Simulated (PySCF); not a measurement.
Computed with PySCF with PBE-D3(BJ)/def2-TZVP // B3LYP-D3(BJ)/def2-SVP.

```python
import json, numpy as np
from pyscf import gto, dft
from fastk import lowrank_exchange
atoms = """
B      0.003040    -0.001509     0.005307
Cl    -1.160575    -0.250253     1.415482
Cl     1.093379    -1.472478    -0.222462
Cl     0.955065     1.573485     0.140124
C     -2.275715     0.744342    -3.686999
C     -2.808178     1.085056    -2.442443
C     -2.084589     0.791995    -1.293739
N     -0.883223     0.186031    -1.354208
C     -0.357071    -0.144792    -2.549133
C     -1.028260     0.119854    -3.735916
H     -2.824766     0.962823    -4.605567
H     -3.778850     1.574022    -2.351632
H     -2.442217     1.023743    -0.290862
H      0.615694    -0.634481    -2.513058
H     -0.570058    -0.166021    -4.683474
"""
def scf(charge, spin, dm0=None):
    mol = gto.M(atom=atoms, basis='def2-tzvp', ecp={}, charge=charge, spin=spin, verbose=4, max_memory=10080)
    mf = dft.KS(mol, xc='pbe').density_fit(auxbasis="def2-universal-jkfit")
    mf.disp = 'd3bj'
    mf.grids.level = 3
    mf.conv_tol = 1e-8
    mf.max_cycle = 60
    mf.kernel(dm0)
    if not mf.converged:
        mf = mf.newton().run(mf.mo_coeff, mf.mo_occ).undo_soscf()
    return mf
mf = scf(0, 0)
lowrank_exchange(mf)  # same exchange matrices as the stock routine, built faster for response steps
e, occ = np.ravel(mf.mo_energy), np.ravel(mf.mo_occ)
ev = 27.211386245988
occupied, empty = np.sort(e[occ > 0]) * ev, np.sort(e[occ == 0]) * ev
print("highest occupied levels (eV):", np.round(occupied[-6:], 3))
print("lowest empty levels (eV):", np.round(empty[:6], 3))
res = dict(converged=bool(mf.converged), energy=mf.e_tot, dispersion=float(mf.get_dispersion()) if mf.do_disp() else 0.0, nlc=bool(mf.do_nlc()), nao=mf.mol.nao, cycles=mf.cycles,
           occupied=occupied[-8:].tolist(), empty=empty[:8].tolist(), dipole=mf.dip_moment().tolist(), s2=float(mf.spin_square()[0]),
           mulliken=mf.mulliken_pop(verbose=3)[1].tolist(), meta_lowdin=mf.mulliken_meta(verbose=3)[1].tolist())
mf.grids = dft.gen_grid.Grids(mf.mol).set(level=1).build()  # coarser grid for the response steps
for singlet, n in ((True, 6), (False, 3)):
    td = mf.TDA(); td.singlet = singlet; td.nstates = n; td.conv_tol = 1e-4; td.kernel(); td.analyze(verbose=3)
    res["singlets" if singlet else "triplets"] = dict(e=(td.e * ev).tolist(), converged=np.ravel(td.converged).tolist(), f=td.oscillator_strength().tolist() if singlet else None)
dm = mf.make_rdm1()
res["vertical"] = []
for charge, spin in [(1, 1)]:
    ion = scf(charge, spin, np.array([dm / 2, dm / 2]) if dm.ndim == 2 else dm.sum(0))
    res["vertical"].append(dict(charge=charge, spin=spin, energy=ion.e_tot, converged=bool(ion.converged), s2=float(ion.spin_square()[0]), homo=float(np.ravel(ion.mo_energy)[np.ravel(ion.mo_occ) > 0].max() * ev)))
json.dump(res, open("result.json", "w"))
```

Output (fastk is a local helper that only speeds up exchange builds; the second block of atomic charges is the meta-Löwdin one):

```
nuclear repulsion = 759.365721641964
number of shells = 136
number of NR pGTOs = 551
number of NR cGTOs = 358
basis = def2-tzvp
ecp = {}

******** <class 'pyscf.df.df_jk.DFRKS'> ********
method = DFRKS
initial guess = minao
damping factor = 0
level_shift factor = 0
DIIS = <class 'pyscf.scf.diis.CDIIS'>
diis_start_cycle = 1
diis_space = 8
diis_damp = 0
SCF conv_tol = 1e-08
SCF conv_tol_grad = None
SCF max_cycles = 60
direct_scf = False
XC library pyscf.dft.libxc version 7.1.2
    S. Lehtola, C. Steigemann, M. J. T. Oliveira, and M. A. L. Marques,  SoftwareX 7, 1–5 (2018)
XC functionals = pbe
    J. P. Perdew, K. Burke, and M. Ernzerhof,  Phys. Rev. Lett. 77, 3865 (1996)
    J. P. Perdew, K. Burke, and M. Ernzerhof,  Phys. Rev. Lett. 78, 1396 (1997)
    J. P. Perdew, K. Burke, and M. Ernzerhof,  Phys. Rev. Lett. 77, 3865 (1996)
    J. P. Perdew, K. Burke, and M. Ernzerhof,  Phys. Rev. Lett. 78, 1396 (1997)
radial grids:
    Treutler-Ahlrichs [JCP 102, 346 (1995); DOI:10.1063/1.469408] (M4) radial grids

becke partition: Becke, JCP 88, 2547 (1988); DOI:10.1063/1.454033
grids dens level: 3
symmetrized grids: False
small_rho_cutoff = 0
Initial guess from minao.
tot grids = 204224
Calc dispersion correction with DFTD3.
Parameters: xc=pbe, version=d3bj, atm=False
init E= -1654.23918785225
  HOMO = -0.303816930813997  LUMO = -0.136984377233134  gap/eV = 4.53975
cycle= 1 E= -1653.0704922421  delta_E= 1.17  |g|= 0.496  |ddm|=  3.4
  HOMO = -0.182441476972452  LUMO = -0.119856837165081  gap/eV = 1.70301
cycle= 2 E= -1652.96274658908  delta_E= 0.108  |g|= 0.839  |ddm|=  1.9
  HOMO = -0.211512811783513  LUMO = -0.118594427062453  gap/eV = 2.52844
cycle= 3 E= -1653.1101140242  delta_E= -0.147  |g|= 0.31  |ddm|= 1.04
  HOMO = -0.235423365376148  LUMO = -0.131569872008445  gap/eV = 2.82600
cycle= 4 E= -1653.13510847326  delta_E= -0.025  |g|= 0.0828  |ddm|= 0.358
  HOMO = -0.234241781319927  LUMO = -0.129752591611339  gap/eV = 2.84330
cycle= 5 E= -1653.13644124192  delta_E= -0.00133  |g|= 0.0291  |ddm|= 0.0619
  HOMO = -0.23316513980736  LUMO = -0.129093074777052  gap/eV = 2.83195
cycle= 6 E= -1653.13663401504  delta_E= -0.000193  |g|= 0.0068  |ddm|= 0.0248
  HOMO = -0.233164824802358  LUMO = -0.129157130315942  gap/eV = 2.83019
cycle= 7 E= -1653.13664347362  delta_E= -9.46e-06  |g|= 0.00205  |ddm|= 0.00598
  HOMO = -0.233196673859632  LUMO = -0.129121734211702  gap/eV = 2.83202
cycle= 8 E= -1653.13664434778  delta_E= -8.74e-07  |g|= 0.000635  |ddm|= 0.00247
  HOMO = -0.233186610061633  LUMO = -0.12912048141521  gap/eV = 2.83178
cycle= 9 E= -1653.13664443706  delta_E= -8.93e-08  |g|= 0.000222  |ddm|= 0.000607
  HOMO = -0.233183399406496  LUMO = -0.129133201481795  gap/eV = 2.83135
cycle= 10 E= -1653.136644449  delta_E= -1.19e-08  |g|= 4.4e-05  |ddm|= 0.000244
  HOMO = -0.233186258247215  LUMO = -0.129129692791757  gap/eV = 2.83152
cycle= 11 E= -1653.13664444944  delta_E= -4.4e-10  |g|= 1.68e-05  |ddm|= 6.67e-05
  HOMO = -0.233185370799331  LUMO = -0.129131435556942  gap/eV = 2.83145
Extra cycle  E= -1653.13664444928  delta_E= 1.58e-10  |g|= 2.95e-05  |ddm|= 7.21e-05
converged SCF energy = -1653.13664444928
highest occupied levels (eV): [-7.416 -7.289 -7.239 -6.755 -6.691 -6.345]
lowest empty levels (eV): [-3.514 -2.752 -0.138  0.662  0.761  0.978]
Calc dispersion correction with DFTD3.
Parameters: xc=pbe, version=d3bj, atm=False
Dipole moment(X, Y, Z, Debye): -4.42240,  1.17655, -6.96358
 ** Mulliken atomic charges  **
charge of    0B =      0.08775
charge of    1Cl =     -0.20500
charge of    2Cl =     -0.20500
charge of    3Cl =     -0.20033
charge of    4C =     -0.07423
charge of    5C =     -0.08433
charge of    6C =     -0.04424
charge of    7N =      0.13443
charge of    8C =     -0.04403
charge of    9C =     -0.08452
charge of   10H =      0.14013
charge of   11H =      0.14292
charge of   12H =      0.14675
charge of   13H =      0.14677
charge of   14H =      0.14293
 ** Mulliken atomic charges  **
charge of    0B =      0.03442
charge of    1Cl =     -0.18483
charge of    2Cl =     -0.18483
charge of    3Cl =     -0.18703
charge of    4C =     -0.06517
charge of    5C =     -0.11629
charge of    6C =      0.02095
charge of    7N =      0.01739
charge of    8C =      0.02095
charge of    9C =     -0.11629
charge of   10H =      0.14245
charge of   11H =      0.14633
charge of   12H =      0.16281
charge of   13H =      0.16281
charge of   14H =      0.14633
tot grids = 67512

******** <class 'pyscf.tdscf.rks.TDA'> for <class 'pyscf.df.df_jk.DFRKS'> ********
nstates = 6 singlet
deg_eia_thresh = 1.000e-03
wfnsym = None
conv_tol = 0.0001
eigh lindep = 1e-12
eigh level_shift = 0
eigh max_cycle = 100

Excitation energies (eV)
[2.84134524 3.23648824 3.25023272 3.60722716 3.81320179 3.83159309]

** Singlet excitation energies and oscillator strengths **
Excited State   1:      2.84135 eV    436.36 nm  f=0.0003
Excited State   2:      3.23649 eV    383.08 nm  f=0.0094
Excited State   3:      3.25023 eV    381.46 nm  f=0.0001
Excited State   4:      3.60723 eV    343.71 nm  f=0.0003
Excited State   5:      3.81320 eV    325.14 nm  f=0.0001
Excited State   6:      3.83159 eV    323.58 nm  f=0.0217

******** <class 'pyscf.tdscf.rks.TDA'> for <class 'pyscf.df.df_jk.DFRKS'> ********
nstates = 3 triplet
deg_eia_thresh = 1.000e-03
wfnsym = None
conv_tol = 0.0001
eigh lindep = 1e-12
eigh level_shift = 0
eigh max_cycle = 100

Excitation energies (eV)
[2.82266576 3.12940384 3.22940895]

** Triplet excitation energies and oscillator strengths **
Excited State   1:      2.82267 eV    439.25 nm  f=0.0000
Excited State   2:      3.12940 eV    396.19 nm  f=0.0000
Excited State   3:      3.22941 eV    383.92 nm  f=0.0000

nuclear repulsion = 759.365721641964
number of shells = 136
number of NR pGTOs = 551
number of NR cGTOs = 358
basis = def2-tzvp
ecp = {}

******** <class 'pyscf.df.df_jk.DFUKS'> ********
method = DFUKS
initial guess = minao
damping factor = 0
level_shift factor = 0
DIIS = <class 'pyscf.scf.diis.CDIIS'>
diis_start_cycle = 1
diis_space = 8
diis_damp = 0
SCF conv_tol = 1e-08
SCF conv_tol_grad = None
SCF max_cycles = 60
direct_scf = False
number electrons alpha = 49  beta = 48
XC library pyscf.dft.libxc version 7.1.2
    S. Lehtola, C. Steigemann, M. J. T. Oliveira, and M. A. L. Marques,  SoftwareX 7, 1–5 (2018)
XC functionals = pbe
    J. P. Perdew, K. Burke, and M. Ernzerhof,  Phys. Rev. Lett. 77, 3865 (1996)
    J. P. Perdew, K. Burke, and M. Ernzerhof,  Phys. Rev. Lett. 78, 1396 (1997)
    J. P. Perdew, K. Burke, and M. Ernzerhof,  Phys. Rev. Lett. 77, 3865 (1996)
    J. P. Perdew, K. Burke, and M. Ernzerhof,  Phys. Rev. Lett. 78, 1396 (1997)
radial grids:
    Treutler-Ahlrichs [JCP 102, 346 (1995); DOI:10.1063/1.469408] (M4) radial grids

becke partition: Becke, JCP 88, 2547 (1988); DOI:10.1063/1.454033
grids dens level: 3
symmetrized grids: False
small_rho_cutoff = 0
tot grids = 204224
Calc dispersion correction with DFTD3.
Parameters: xc=pbe, version=d3bj, atm=False
init E= -1653.13664444928
  alpha nocc = 49  HOMO = -0.233186420235538  LUMO = -0.129128271386254
  beta  nocc = 48  HOMO = -0.245887090280094  LUMO = -0.233186420235538

WARN: HOMO -0.233186420235538 >= LUMO -0.233186420235538

cycle= 1 E= -1652.76866888924  delta_E= 0.368  |g|= 0.208  |ddm|= 0.643
  alpha nocc = 49  HOMO = -0.42751856230241  LUMO = -0.270883632556398
  beta  nocc = 48  HOMO = -0.446423447620648  LUMO = -0.427404313782397

WARN: HOMO -0.42751856230241 >= LUMO -0.427404313782397

cycle= 2 E= -1652.55512181407  delta_E= 0.214  |g|= 0.536  |ddm|= 1.15
  alpha nocc = 49  HOMO = -0.451328283126834  LUMO = -0.301009967992085
  beta  nocc = 48  HOMO = -0.446315756896637  LUMO = -0.434613960509629
  HOMO = -0.446315756897  LUMO = -0.43461396051  gap/eV = 0.31842
cycle= 3 E= -1652.78237505462  delta_E= -0.227  |g|= 0.176  |ddm|= 0.915
  alpha nocc = 49  HOMO = -0.440358846972132  LUMO = -0.281743427534565
  beta  nocc = 48  HOMO = -0.435807854462831  LUMO = -0.428195419083889
  HOMO = -0.435807854463  LUMO = -0.428195419084  gap/eV = 0.20714
cycle= 4 E= -1652.79046699387  delta_E= -0.00809  |g|= 0.113  |ddm|= 0.248
  alpha nocc = 49  HOMO = -0.443410694639118  LUMO = -0.27907738007549
  beta  nocc = 48  HOMO = -0.438732600371366  LUMO = -0.428713880786313
  HOMO = -0.438732600371  LUMO = -0.428713880786  gap/eV = 0.27262
cycle= 5 E= -1652.79285180198  delta_E= -0.00238  |g|= 0.0988  |ddm|= 0.297
  alpha nocc = 49  HOMO = -0.438454363499768  LUMO = -0.271836447190926
  beta  nocc = 48  HOMO = -0.434825454099576  LUMO = -0.433020523561498
  HOMO = -0.4348254541  LUMO = -0.433020523561  gap/eV = 0.04911
cycle= 6 E= -1652.79781811162  delta_E= -0.00497  |g|= 0.0557  |ddm|= 0.368
  alpha nocc = 49  HOMO = -0.441032094621394  LUMO = -0.274968605040252
  beta  nocc = 48  HOMO = -0.43681969288954  LUMO = -0.431048924023996
  HOMO = -0.43681969289  LUMO = -0.431048924024  gap/eV = 0.15703
cycle= 7 E= -1652.80009589642  delta_E= -0.00228  |g|= 0.0349  |ddm|= 0.28
  alpha nocc = 49  HOMO = -0.43762329719626  LUMO = -0.2723796426883
  beta  nocc = 48  HOMO = -0.434603481592016  LUMO = -0.432806324564633
  HOMO = -0.434603481592  LUMO = -0.432806324565  gap/eV = 0.04890
cycle= 8 E= -1652.79949071274  delta_E= 0.000605  |g|= 0.0414  |ddm|= 0.253
  alpha nocc = 49  HOMO = -0.438298172005469  LUMO = -0.273040667179206
  beta  nocc = 48  HOMO = -0.435276883610204  LUMO = -0.432938059826758
  HOMO = -0.43527688361  LUMO = -0.432938059827  gap/eV = 0.06364
cycle= 9 E= -1652.80132641782  delta_E= -0.00184  |g|= 0.00898  |ddm|= 0.092
  alpha nocc = 49  HOMO = -0.438301135417012  LUMO = -0.273254494803298
  beta  nocc = 48  HOMO = -0.43548944553318  LUMO = -0.433236406283496
  HOMO = -0.435489445533  LUMO = -0.433236406283  gap/eV = 0.06131
cycle= 10 E= -1652.80124426491  delta_E= 8.22e-05  |g|= 0.0118  |ddm|= 0.0134
  alpha nocc = 49  HOMO = -0.438397858010706  LUMO = -0.273322631847523
  beta  nocc = 48  HOMO = -0.435550142132784  LUMO = -0.433023358009842
  HOMO = -0.435550142133  LUMO = -0.43302335801  gap/eV = 0.06876
cycle= 11 E= -1652.80140835685  delta_E= -0.000164  |g|= 0.00172  |ddm|= 0.0337
  alpha nocc = 49  HOMO = -0.438377278592648  LUMO = -0.273380716241563
  beta  nocc = 48  HOMO = -0.435552078152106  LUMO = -0.432973844734332
  HOMO = -0.435552078152  LUMO = -0.432973844734  gap/eV = 0.07016
cycle= 12 E= -1652.80141058779  delta_E= -2.23e-06  |g|= 0.00108  |ddm|= 0.00277
  alpha nocc = 49  HOMO = -0.438406089639794  LUMO = -0.27337511642717
  beta  nocc = 48  HOMO = -0.435583180889444  LUMO = -0.432980895338908
  HOMO = -0.435583180889  LUMO = -0.432980895339  gap/eV = 0.07081
cycle= 13 E= -1652.80141139624  delta_E= -8.08e-07  |g|= 0.000523  |ddm|= 0.00179
  alpha nocc = 49  HOMO = -0.438422993161048  LUMO = -0.273389307286291
  beta  nocc = 48  HOMO = -0.435602556619778  LUMO = -0.432976655870876
  HOMO = -0.43560255662  LUMO = -0.432976655871  gap/eV = 0.07145
cycle= 14 E= -1652.80141095081  delta_E= 4.45e-07  |g|= 0.00093  |ddm|= 0.00235
  alpha nocc = 49  HOMO = -0.438405855435576  LUMO = -0.27337778671294
  beta  nocc = 48  HOMO = -0.435586557443927  LUMO = -0.432976621596661
  HOMO = -0.435586557444  LUMO = -0.432976621597  gap/eV = 0.07102
cycle= 15 E= -1652.80141158395  delta_E= -6.33e-07  |g|= 0.000276  |ddm|= 0.00167
  alpha nocc = 49  HOMO = -0.438408695903575  LUMO = -0.273381331484025
  beta  nocc = 48  HOMO = -0.435589342467419  LUMO = -0.432975329795247
  HOMO = -0.435589342467  LUMO = -0.432975329795  gap/eV = 0.07113
cycle= 16 E= -1652.80141163196  delta_E= -4.8e-08  |g|= 0.000201  |ddm|= 0.000596
  alpha nocc = 49  HOMO = -0.438409361179246  LUMO = -0.273383265226215
  beta  nocc = 48  HOMO = -0.435589858250409  LUMO = -0.432971969957761
  HOMO = -0.43558985825  LUMO = -0.432971969958  gap/eV = 0.07124
cycle= 17 E= -1652.80141166456  delta_E= -3.26e-08  |g|= 8.36e-05  |ddm|= 0.000364
  alpha nocc = 49  HOMO = -0.438413017056998  LUMO = -0.273386205910484
  beta  nocc = 48  HOMO = -0.435593376100526  LUMO = -0.432972275950067
  HOMO = -0.435593376101  LUMO = -0.43297227595  gap/eV = 0.07132
cycle= 18 E= -1652.80141167141  delta_E= -6.85e-09  |g|= 8.3e-06  |ddm|= 0.000229
  alpha nocc = 49  HOMO = -0.438413424530605  LUMO = -0.273386960159121
  beta  nocc = 48  HOMO = -0.435593064615429  LUMO = -0.432971256385801
  HOMO = -0.435593064615  LUMO = -0.432971256386  gap/eV = 0.07134
Extra cycle  E= -1652.80141166796  delta_E= 3.45e-09  |g|= 5.99e-05  |ddm|= 0.000156
converged SCF energy = -1652.80141166796  <S^2> = 0.75155672  2S+1 = 2.0015561
```

Cost: around 13 core-minutes (rough).
